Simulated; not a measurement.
A set of 12 reactions (hydrolysis), with CCSD(T)/CBS values in kJ/mol:

```
                                                     reaction      ΔE
               `CO[Si](C)(N)F` + H₂O → `C[Si](N)(O)F` + CH₃OH     3.5
              `CC[SiH2][SnH3]` + H₂O → `CCO` + `[SiH3][SnH3]`    79.8
 `[AlH2][O]/C=N\[SiH3]` + H₂O → `O/C=N/[SiH3]` + `[OH][AlH2]`   -19.6
         `B[SiH2][SiH](C)Cl` + H₂O → `B[SiH2]O` + `C[SiH2]Cl`   -76.6
                          `FB[AsH2]` + H₂O → `O[AsH2]` + `BF`    54.2
                    `SC[S][GeH3]` + H₂O → `OC[S][GeH3]` + H₂S    34.7
`O[SiH2][SiH]([SiH3])S` + H₂O → `O[SiH]([SiH3])S` + `O[SiH3]`   -85.8
            `C[SiH](N)[GaH2]` + H₂O → `C[SiH](N)O` + `[GaH3]`  -100.0
                        `[MgH][Cl]` + H₂O → `[OH][MgH]` + HCl    81.3
 `[OH][SnH2][CH2][SiH3]` + H₂O → `[OH][SnH2][OH]` + `C[SiH3]`   -32.1
                  `CCCCCCCCCC#N` + H₂O → `CCCCCCCO` + `CCC#N`    35.6
 `[SiH3][SnH]([Cl])[Cl]` + H₂O → `[OH][SnH]([Cl])[Cl]` + SiH₄    10.5
```

Program: an electronic-structure code. Geometries: PBE0-D4/def2-TZVP. ΔE: electronic, gas phase. CCSD(T)/CBS adds triple-zeta CCSD(T) − MP2 to the extrapolated MP2 energy (def2 sets, frozen cores). This one scheme is used for every species. Double bonds are as drawn, so ΔE can hold a change between cis and trans. Functionals use def2-TZVPP. B3LYP here is the variant with VWN-RPA as its local correlation; programs differ in this. def2 core potentials past Kr. For As, Ga, Ge, Mg, Sn outer-core shells are correlated without core-valence functions, which leaves a few kJ/mol of doubt a bond. Scalar relativity is left out up to krypton. One conformer a species, not always the lowest. Close contacts that the SMILES don't draw, and that count in the energies: Cl···B 2.25 Å in `B[SiH2][SiH](C)Cl`.

(1) Give the mean, mean absolute and largest difference (level minus CCSD(T)/CBS, kJ/mol) for: PBE-D4, r2SCAN-D4, PBE0-D4, B3LYP-D4, ωB97X-V, B2PLYP, PBE, HF/def2-TZVPP, MP2/def2-TZVPP, SCS-MP2/def2-TZVPP, CCSD/def2-TZVPP, HF/def2-QZVPP, MP2/def2-QZVPP, MP2/CBS(def2). (Estimate.)

The largest T1 diagnostic in the set is 0.015, for `[AlH2][O]/C=N\[SiH3]` (customary mark 0.02).

CCSD(T)/CBS is a level of theory with its own doubt, and the functionals carry their triple-zeta basis error, so these figures describe this set and don't rank the functionals.

Answers

(1) Computed: 
```json
{"level": "PBE-D4", "mean": "3.0", "mean absolute": "10.1", "largest": "35.4"}
{"level": "r2SCAN-D4", "mean": "-4.6", "mean absolute": "6.3", "largest": "-12.4"}
{"level": "PBE0-D4", "mean": "2.9", "mean absolute": "8.0", "largest": "23.2"}
{"level": "B3LYP-D4", "mean": "-5.6", "mean absolute": "5.6", "largest": "-11.9"}
{"level": "ωB97X-V", "mean": "-7.3", "mean absolute": "7.6", "largest": "-13.9"}
{"level": "B2PLYP", "mean": "-10.8", "mean absolute": "10.8", "largest": "-19.4"}
{"level": "PBE", "mean": "-2.5", "mean absolute": "11.5", "largest": "24.9"}
{"level": "HF/def2-TZVPP", "mean": "-23.9", "mean absolute": "26.5", "largest": "-76.0"}
{"level": "MP2/def2-TZVPP", "mean": "-1.3", "mean absolute": "3.5", "largest": "-8.2"}
{"level": "SCS-MP2/def2-TZVPP", "mean": "-7.9", "mean absolute": "7.9", "largest": "-18.1"}
{"level": "CCSD/def2-TZVPP", "mean": "-5.9", "mean absolute": "6.0", "largest": "-14.9"}
{"level": "HF/def2-QZVPP", "mean": "-24.6", "mean absolute": "27.0", "largest": "-77.8"}
{"level": "MP2/def2-QZVPP", "mean": "0.4", "mean absolute": "3.6", "largest": "7.4"}
{"level": "MP2/CBS(def2)", "mean": "2.0", "mean absolute": "3.8", "largest": "10.1"}
```

Wall-clock times of runs on species here (2 to 30 atoms): PBE0-D4/def2-TZVPP single point (37 runs), 0.2 to 19 s each on 2 to 4 threads, plus one NVIDIA H100 GPU for 4 of the runs; B3LYP-D4/def2-TZVPP single point (37 runs), 0.25 to 32 s each on 2 to 4 threads, plus one NVIDIA H100 GPU for 4 of the runs; wB97X-V/def2-TZVPP single point (37 runs), 0.45 to 17 s each on 2 to 4 threads, plus one NVIDIA H100 GPU for 4 of the runs; CCSD(T)/def2-QZVPP single point (11 runs), 0.95 to 87 s each on 2 to 4 threads, plus one NVIDIA H100 GPU for one of the runs; MP2/def2-QZVPP single point (25 runs), 3.3 to 41 s each on 2 to 4 threads, plus one NVIDIA H100 GPU for 4 of the runs; PBE0-D4/def2-TZVP vibrational analysis (26 runs), 0.8 s to 2.8 min each on 2 to 4 threads. They ran on various AMD EPYC, Arm Neoverse and Intel Xeon processors (where recorded). Some hosts and some GPUs were shared with other jobs. The program was a development build.
